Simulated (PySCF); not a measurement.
PySCF input file for C3H5ClOSi, SMILES C=C=C(Cl)[SiH2]O, HF/def2-TZVP. Coordinates come from a B3LYP-D3(BJ)/def2-SVP optimisation. This is a generated structure with no PubChem entry under its InChIKey; it may be hypothetical. The values are those of a single conformer.

```python
import numpy as np
from pyscf import gto, scf, dft, lo
from pyscf.data import radii
from pyscf.prop.polarizability import rks as pol

mol = gto.M(
    atom='''
    C     2.46217865   -1.13744743   -0.02386922
    C     1.39103907   -0.38312108   -0.04333204
    C     0.28324977    0.31394366   -0.05560176
    Cl    0.30474747    2.07918796   -0.22940997
    Si   -1.43766617   -0.43486690    0.10592032
    O    -1.33173542   -2.08880932    0.25860786
    H     2.88110746   -1.55378618   -0.94731082
    H     2.98227689   -1.36770514    0.91325830
    H    -2.08974069    0.21612947    1.27810026
    H    -2.21377685   -0.16955817   -1.12857596
    H    -0.77816890   -2.43291502    0.96956872
    ''',
    basis='def2-TZVP',
    charge=0,
    spin=0,
    max_memory=1600,
    verbose=4,
)
mf = scf.RHF(mol).density_fit(auxbasis='def2-universal-jkfit')
mf.conv_tol = 1e-10
mf.max_cycle = 100
mf.kernel()
mf.analyze()

# [left out here: the lines that compute and print the populations, bond orders and multipoles]
```

Log of the run:

```
PySCF version 2.14.0

[INPUT] verbose = 4
[INPUT] num. atoms = 11
[INPUT] num. electrons = 62
[INPUT] charge = 0
[INPUT] spin (= nelec alpha-beta = 2S) = 0
[INPUT] symmetry False subgroup None
[INPUT] Mole.unit = angstrom
[INPUT] Symbol           X                Y                Z      unit          X                Y                Z       unit  Magmom
[INPUT]  1 C      2.462178650000  -1.137447430000  -0.023869220000 AA    4.652843318251  -2.149464123790  -0.045106288607 Bohr   0.0
[INPUT]  2 C      1.391039070000  -0.383121080000  -0.043332040000 AA    2.628682870870  -0.723993913748  -0.081885688019 Bohr   0.0
[INPUT]  3 C      0.283249770000   0.313943660000  -0.055601760000 AA    0.535264490146   0.593267535944  -0.105072098444 Bohr   0.0
[INPUT]  4 Cl     0.304747470000   2.079187960000  -0.229409970000 AA    0.575889255454   3.929095805893  -0.433522013545 Bohr   0.0
[INPUT]  5 Si    -1.437666170000  -0.434866900000   0.105920320000 AA   -2.716795319852  -0.821779341639   0.200160395826 Bohr   0.0
[INPUT]  6 O     -1.331735420000  -2.088809320000   0.258607860000 AA   -2.516615214183  -3.947277541239   0.488698029060 Bohr   0.0
[INPUT]  7 H      2.881107460000  -1.553786180000  -0.947310820000 AA    5.444504034841  -2.936230336334  -1.790158004637 Bohr   0.0
[INPUT]  8 H      2.982276890000  -1.367705140000   0.913258300000 AA    5.635686549720  -2.584588133760   1.725808067986 Bohr   0.0
[INPUT]  9 H     -2.089740690000   0.216129470000   1.278100260000 AA   -3.949037575460   0.408425505747   2.415259451135 Bohr   0.0
[INPUT] 10 H     -2.213776850000  -0.169558170000  -1.128575960000 AA   -4.183431947402  -0.320418503482  -2.132699475168 Bohr   0.0
[INPUT] 11 H     -0.778168900000  -2.432915020000   0.969568720000 AA   -1.470526099654  -4.597543072141   1.832219339745 Bohr   0.0

nuclear repulsion = 324.346339826917
number of shells = 90
number of NR pGTOs = 350
number of NR cGTOs = 228
basis = def2-TZVP
ecp = {}


[...]
MO #209 energy= 5.8713843023433    occ= 0
MO #210 energy= 5.92046982238816   occ= 0
MO #211 energy= 6.67232842470107   occ= 0
MO #212 energy= 6.76203056273729   occ= 0
MO #213 energy= 6.89890982653674   occ= 0
MO #214 energy= 7.00192816071716   occ= 0
MO #215 energy= 7.03508566472897   occ= 0
MO #216 energy= 7.11622766568244   occ= 0
MO #217 energy= 7.16387896078182   occ= 0
MO #218 energy= 7.47120843722958   occ= 0
MO #219 energy= 7.51410603657612   occ= 0
MO #220 energy= 11.5047337743494   occ= 0
MO #221 energy= 11.5717449434682   occ= 0
MO #222 energy= 12.0459376109322   occ= 0
MO #223 energy= 12.0886024296805   occ= 0
MO #224 energy= 23.4335142599667   occ= 0
MO #225 energy= 23.5594146754093   occ= 0
MO #226 energy= 24.4915722982587   occ= 0
MO #227 energy= 26.277489787989    occ= 0
MO #228 energy= 45.0471941904217   occ= 0
 ** Mulliken pop on meta-lowdin orthogonal AOs  **
 ** Mulliken pop  **
pop of  0 C 1s            1.99999
pop of  0 C 2s            0.99850
pop of  0 C 3s            0.00406
pop of  0 C 4s            0.00139
pop of  0 C 5s            0.00016
pop of  0 C 2px           1.05036
pop of  0 C 2py           1.04843
pop of  0 C 2pz           1.12091
pop of  0 C 3px           0.00654
pop of  0 C 3py           0.00605
pop of  0 C 3pz           0.00325
pop of  0 C 4px           0.00112
pop of  0 C 4py           0.00077
pop of  0 C 4pz           0.00105
pop of  0 C 3dxy          0.00329
pop of  0 C 3dyz          0.00054
pop of  0 C 3dz^2         0.00351
pop of  0 C 3dxz          0.00096
pop of  0 C 3dx2-y2       0.00218
pop of  0 C 4dxy          0.00002
pop of  0 C 4dyz          0.00014
pop of  0 C 4dz^2         0.00003
pop of  0 C 4dxz          0.00025
pop of  0 C 4dx2-y2       0.00009
pop of  0 C 4f-3          0.00039
pop of  0 C 4f-2          0.00054
pop of  0 C 4f-1          0.00044
pop of  0 C 4f+0          0.00009
pop of  0 C 4f+1          0.00085
pop of  0 C 4f+2          0.00010
pop of  0 C 4f+3          0.00018
pop of  1 C 1s            1.99999
pop of  1 C 2s            0.94908
pop of  1 C 3s            0.00611
pop of  1 C 4s            0.00066
pop of  1 C 5s            0.00035
pop of  1 C 2px           1.05915
pop of  1 C 2py           1.00561
pop of  1 C 2pz           0.90409
pop of  1 C 3px           0.00401
pop of  1 C 3py           0.00549
pop of  1 C 3pz           0.00576
pop of  1 C 4px           0.00038
pop of  1 C 4py           0.00035
pop of  1 C 4pz           0.00026
pop of  1 C 3dxy          0.00263
pop of  1 C 3dyz          0.00036
pop of  1 C 3dz^2         0.00123
pop of  1 C 3dxz          0.00194
pop of  1 C 3dx2-y2       0.00210
pop of  1 C 4dxy          0.00020
pop of  1 C 4dyz          0.00012
pop of  1 C 4dz^2         0.00006
pop of  1 C 4dxz          0.00021
pop of  1 C 4dx2-y2       0.00020
pop of  1 C 4f-3          0.00186
pop of  1 C 4f-2          0.00026
pop of  1 C 4f-1          0.00040
pop of  1 C 4f+0          0.00021
pop of  1 C 4f+1          0.00084
pop of  1 C 4f+2          0.00009
pop of  1 C 4f+3          0.00068
pop of  2 C 1s            1.99999
pop of  2 C 2s            1.05787
pop of  2 C 3s            0.00360
pop of  2 C 4s            0.00358
pop of  2 C 5s            0.00036
pop of  2 C 2px           1.20496
pop of  2 C 2py           0.88802
pop of  2 C 2pz           1.10566
pop of  2 C 3px           0.00290
pop of  2 C 3py           0.00264
pop of  2 C 3pz           0.00456
pop of  2 C 4px           0.00393
pop of  2 C 4py           0.00342
pop of  2 C 4pz           0.00060
pop of  2 C 3dxy          0.00348
pop of  2 C 3dyz          0.00265
pop of  2 C 3dz^2         0.00349
pop of  2 C 3dxz          0.00110
pop of  2 C 3dx2-y2       0.00318
pop of  2 C 4dxy          0.00025
pop of  2 C 4dyz          0.00012
pop of  2 C 4dz^2         0.00016
pop of  2 C 4dxz          0.00024
pop of  2 C 4dx2-y2       0.00044
pop of  2 C 4f-3          0.00134
pop of  2 C 4f-2          0.00006
pop of  2 C 4f-1          0.00067
pop of  2 C 4f+0          0.00056
pop of  2 C 4f+1          0.00072
pop of  2 C 4f+2          0.00009
pop of  2 C 4f+3          0.00042
pop of  3 Cl 1s           2.00000
pop of  3 Cl 2s           1.99994
pop of  3 Cl 3s           1.86874
pop of  3 Cl 4s           0.00228
pop of  3 Cl 5s           0.00009
pop of  3 Cl 2px          2.00000
pop of  3 Cl 2py          1.99998
pop of  3 Cl 2pz          2.00000
pop of  3 Cl 3px          1.97700
pop of  3 Cl 3py          1.25187
pop of  3 Cl 3pz          1.95575
pop of  3 Cl 4px          0.00296
pop of  3 Cl 4py          0.00357
pop of  3 Cl 4pz          0.00152
pop of  3 Cl 5px          0.00020
pop of  3 Cl 5py          0.00010
pop of  3 Cl 5pz          0.00025
pop of  3 Cl 6px          0.00016
pop of  3 Cl 6py          0.00021
pop of  3 Cl 6pz          0.00006
pop of  3 Cl 3dxy         0.00115
pop of  3 Cl 3dyz         0.00326
pop of  3 Cl 3dz^2        0.00331
pop of  3 Cl 3dxz         0.00013
pop of  3 Cl 3dx2-y2      0.00967
pop of  3 Cl 4dxy         0.00037
pop of  3 Cl 4dyz         0.00004
pop of  3 Cl 4dz^2        0.00002
pop of  3 Cl 4dxz         0.00003
pop of  3 Cl 4dx2-y2      0.00010
pop of  3 Cl 4f-3         0.00038
pop of  3 Cl 4f-2         0.00002
pop of  3 Cl 4f-1         0.00026
pop of  3 Cl 4f+0         0.00010
pop of  3 Cl 4f+1         0.00002
pop of  3 Cl 4f+2         0.00015
pop of  3 Cl 4f+3         0.00017
pop of  4 Si 1s           2.00000
pop of  4 Si 2s           1.99989
pop of  4 Si 3s           0.92613
pop of  4 Si 4s           0.00439
pop of  4 Si 5s           0.00009
pop of  4 Si 2px          1.99999
pop of  4 Si 2py          1.99999
pop of  4 Si 2pz          2.00000
pop of  4 Si 3px          0.65747
pop of  4 Si 3py          0.44023
pop of  4 Si 3pz          0.79649
pop of  4 Si 4px          0.01045
pop of  4 Si 4py          0.01055
pop of  4 Si 4pz          0.01118
pop of  4 Si 5px          0.00083
pop of  4 Si 5py          0.00203
pop of  4 Si 5pz          0.00026
pop of  4 Si 6px          0.00001
pop of  4 Si 6py          0.00004
pop of  4 Si 6pz          0.00000
pop of  4 Si 3dxy         0.01191
pop of  4 Si 3dyz         0.01254
pop of  4 Si 3dz^2        0.00969
pop of  4 Si 3dxz         0.01205
pop of  4 Si 3dx2-y2      0.00830
pop of  4 Si 4dxy         0.00233
pop of  4 Si 4dyz         0.00158
pop of  4 Si 4dz^2        0.00190
pop of  4 Si 4dxz         0.00224
pop of  4 Si 4dx2-y2      0.00311
pop of  4 Si 4f-3         0.00090
pop of  4 Si 4f-2         0.00065
pop of  4 Si 4f-1         0.00050
pop of  4 Si 4f+0         0.00032
pop of  4 Si 4f+1         0.00090
pop of  4 Si 4f+2         0.00064
pop of  4 Si 4f+3         0.00087
pop of  5 O 1s            1.99999
pop of  5 O 2s            1.63530
pop of  5 O 3s            0.00213
pop of  5 O 4s            0.00141
pop of  5 O 5s            0.00008
pop of  5 O 2px           1.77965
pop of  5 O 2py           1.65464
pop of  5 O 2pz           1.69564
pop of  5 O 3px           0.00501
pop of  5 O 3py           0.00401
pop of  5 O 3pz           0.00478
pop of  5 O 4px           0.00142
pop of  5 O 4py           0.00320
pop of  5 O 4pz           0.00145
pop of  5 O 3dxy          0.00167
pop of  5 O 3dyz          0.00168
pop of  5 O 3dz^2         0.00239
pop of  5 O 3dxz          0.00358
pop of  5 O 3dx2-y2       0.00391
pop of  5 O 4dxy          0.00022
pop of  5 O 4dyz          0.00023
pop of  5 O 4dz^2         0.00018
pop of  5 O 4dxz          0.00018
pop of  5 O 4dx2-y2       0.00045
pop of  5 O 4f-3          0.00023
pop of  5 O 4f-2          0.00021
pop of  5 O 4f-1          0.00020
pop of  5 O 4f+0          0.00005
pop of  5 O 4f+1          0.00023
pop of  5 O 4f+2          0.00014
pop of  5 O 4f+3          0.00009
pop of  6 H 1s            0.84903
pop of  6 H 2s            0.00658
pop of  6 H 3s            0.00234
pop of  6 H 2px           0.00032
pop of  6 H 2py           0.00031
pop of  6 H 2pz           0.00094
pop of  7 H 1s            0.85259
pop of  7 H 2s            0.00643
pop of  7 H 3s            0.00230
pop of  7 H 2px           0.00044
pop of  7 H 2py           0.00019
pop of  7 H 2pz           0.00095
pop of  8 H 1s            1.14833
pop of  8 H 2s            0.00350
pop of  8 H 3s            0.00154
pop of  8 H 2px           0.00120
pop of  8 H 2py           0.00126
pop of  8 H 2pz           0.00394
pop of  9 H 1s            1.13107
pop of  9 H 2s            0.00394
pop of  9 H 3s            0.00099
pop of  9 H 2px           0.00166
pop of  9 H 2py           0.00032
pop of  9 H 2pz           0.00433
pop of  10 H 1s           0.62810
pop of  10 H 2s           0.00759
pop of  10 H 3s           0.00540
pop of  10 H 2px          0.00132
pop of  10 H 2py          0.00131
pop of  10 H 2pz          0.00121
 [note: PySCF takes these on meta-Lowdin orbitals]
 ** Mulliken atomic charges  **
charge of    0C =     -0.25617
charge of    1C =      0.04533
charge of    2C =     -0.30107
charge of    3Cl =     -0.08384
charge of    4Si =      1.06953
charge of    5O =     -0.80435
charge of    6H =      0.14047
charge of    7H =      0.13711
charge of    8H =     -0.15978
charge of    9H =     -0.14232
charge of   10H =      0.35508
Dipole moment(X, Y, Z, Debye):  1.54833, -1.61076,  1.21210
Mulliken charges [-0.2674  0.1182 -0.2917 -0.1336  0.6579 -0.6544  0.1646  0.1624 -0.0596
 -0.0456  0.3491] spin [0. 0. 0. 0. 0. 0. 0. 0. 0. 0. 0.]
lowdin charges [-0.1749 -0.1046 -0.5158  0.3312  0.2715 -0.172   0.1397  0.1378 -0.0521
 -0.0439  0.1831] spin [0. 0. 0. 0. 0. 0. 0. 0. 0. 0. 0.]
meta_lowdin charges [-0.2562  0.0453 -0.3011 -0.0838  1.0695 -0.8044  0.1405  0.1371 -0.1598
 -0.1423  0.3551] spin [0. 0. 0. 0. 0. 0. 0. 0. 0. 0. 0.]
IAO charges [-0.316   0.0489 -0.3762 -0.0622  1.2302 -0.851   0.1695  0.1659 -0.2015
 -0.1807  0.373 ] spin [0. 0. 0. 0. 0. 0. 0. 0. 0. 0. 0.]
bond order C1-C2: Mayer 1.917, Wiberg (Lowdin) 2.153
bond order C1-C3: Mayer -0.038, Wiberg (Lowdin) 0.309
bond order C2-C3: Mayer 1.675, Wiberg (Lowdin) 2.051
bond order C2-Cl4: Mayer -0.078, Wiberg (Lowdin) 0.200
bond order C3-Cl4: Mayer 1.066, Wiberg (Lowdin) 1.551
bond order C2-Si5: Mayer 0.022, Wiberg (Lowdin) 0.244
bond order C3-Si5: Mayer 0.927, Wiberg (Lowdin) 1.035
bond order Cl4-Si5: Mayer 0.057, Wiberg (Lowdin) 0.145
bond order Si5-O6: Mayer 1.067, Wiberg (Lowdin) 1.610
bond order C1-H7: Mayer 0.948, Wiberg (Lowdin) 0.875
bond order C2-H7: Mayer -0.002, Wiberg (Lowdin) 0.125
bond order C1-H8: Mayer 0.950, Wiberg (Lowdin) 0.876
bond order C2-H8: Mayer -0.005, Wiberg (Lowdin) 0.125
bond order Si5-H9: Mayer 0.968, Wiberg (Lowdin) 0.932
bond order Si5-H10: Mayer 0.972, Wiberg (Lowdin) 0.932
bond order Si5-H11: Mayer 0.028, Wiberg (Lowdin) 0.104
bond order O6-H11: Mayer 0.864, Wiberg (Lowdin) 1.021
dipole / D [ 1.5483 -1.6108  1.2121] traceless quadrupole (Buckingham) / D A [[ 2.7553 -9.1416 -0.3525]
 [-9.1416 -4.2997 -4.4569]
 [-0.3525 -4.4569  1.5443]]
ESP charges [-0.6735  0.3331 -0.3474 -0.0771  0.7057 -0.6943  0.276   0.2669 -0.1325
 -0.0851  0.4283]
Isotropic polarizability 76.5839843756
Polarizability anisotropy 37.1443781084
 [note: in bohr^3; PySCF takes this from the diagonal elements only, so it depends on the axes. The xy element is -21.2 here, and the rotation-invariant anisotropy is considerably larger]
```

The run converged.
